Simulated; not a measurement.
Two structures of CH₈AsBO, closed shell, reached by relaxing down either side of one saddle point (PBE0-D4/def2-TZVP). Energies are electronic, without zero-point energy. Computed with an electronic-structure code (basis: def2-TZVPP and def2-QZVPP); correlated methods freeze the cores. Filled d shells of the heavier atoms are correlated. The def2 sets are not built for correlating such inner shells, so the correlated values are less sure here. Extrapolation: Hartree–Fock as exp(−7.88 √X), correlation as X^−2.97. First:

```xyz
12
angstrom
B -0.3735 0.0832 1.2237
O -0.1500 -1.2017 0.9052
C -1.0533 -1.9372 0.1089
H -1.4060 0.6197 0.9179
H 0.4622 0.6291 1.8881
H 2.6288 1.3623 -0.8682
As 1.1453 1.6480 -1.0261
H -1.2769 -2.8813 0.6096
H -0.5854 -2.1535 -0.8548
H -1.9809 -1.3816 -0.0573
H 1.2683 3.0298 -0.4075
H 1.3215 2.1833 -2.4396
```

Second:

```tsv
atom	x (Å)	y (Å)	z (Å)
B1	-0.2035	0.7870	0.9682
O2	0.3403	-0.7037	0.5826
C3	-0.4656	-1.4553	-0.3403
H4	-1.3981	0.6595	1.0297
H5	0.3440	1.0298	2.0110
H6	1.2223	-0.5711	0.2099
As7	0.3853	2.1435	-0.4829
H8	-1.4077	-1.6439	0.1662
H9	0.0422	-2.3933	-0.5613
H10	-0.6358	-0.8738	-1.2474
H11	1.8305	1.6490	-0.6078
H12	-0.0539	1.3723	-1.7278
```

Q: Which bonds change from the first to the second?

A: CH₅BO ([BH2][O][CH3]) + AsH₃ → BAsH₄ ([BH2][AsH2]) + CH₄O ([CH3][OH]) (still joined by a long B–O bond); bonds formed: B1–As7, O2–H6; bonds broken: H6–As7; bonds weakened to dative contacts: B1–O2.

Q: Give the saddle point's structure and its height above each. (Judge from chemistry; the value comes from the calculation.)

A: The calculation gives: 1.666 eV above the first and 1.087 eV above the second (CCSD(T) at an estimated basis limit (MP2 extrapolated from triple and quadruple zeta, plus CCSD(T) − MP2 in triple zeta)).
```
atom    x (Å)    y (Å)    z (Å)
  B1  -0.2096   0.5454   1.0221
  O2   0.3590  -0.7947   0.5705
  C3  -0.5064  -1.5838  -0.2273
  H4  -1.3930   0.6611   0.8662
  H5   0.3013   0.9311   2.0317
  H6   0.7154   0.2653  -0.0895
 As7   0.5686   2.0545  -0.4633
  H8  -1.3857  -1.8686   0.3550
  H9   0.0381  -2.4755  -0.5382
 H10  -0.8386  -1.0334  -1.1152
 H11   2.0677   1.8131  -0.5652
 H12   0.2835   1.4854  -1.8471
```

T1 diagnostic: at most 0.013.

Labels in which every atom is bracketed show which atoms are joined, not bond orders.

For scale, one of the runs: CCSD(T)/def2-TZVPP, 253 basis functions, launched by `dft run in.yaml --threads 8 --pin off --events-out ev --progress --plain --max-ram 19148MiB`. Time: 2.2 min of wall clock on 8 CPU threads of an Intel Xeon; the host was shared. Peak host memory: 5.8 GiB.
